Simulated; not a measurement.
Harmonic frequencies (cm⁻¹) at PBE0-D4/def2-TZVP from the program: 66, 98, 144, 168, 195, 258, 275, 334, 415, 642, 677, 756, 783, 834, 889, 912, 934, 1144, 1182, 1215, 1278, 1447, 1450, 1480, 1494, 1500, 1586, 2187, 3002, 3048, 3058, 3108, 3127, 3138, 3605, 3697.

Each molecule was computed in one conformer, which needn't be the lowest.

Which molecule is it?
A. `NCCO[SiH3]`
B. `CN[SiH](C)O`
C. `CN(C)[SiH2]O`
D. `CO[SiH](C)N`

D.

Wall-clock times of runs on species here: PBE0-D4/def2-TZVP vibrational analysis (4 runs), 3.4 to 4 min each. They ran on 4 threads of various AMD EPYC and Intel Xeon processors (where recorded). Some shared hosts; development build.
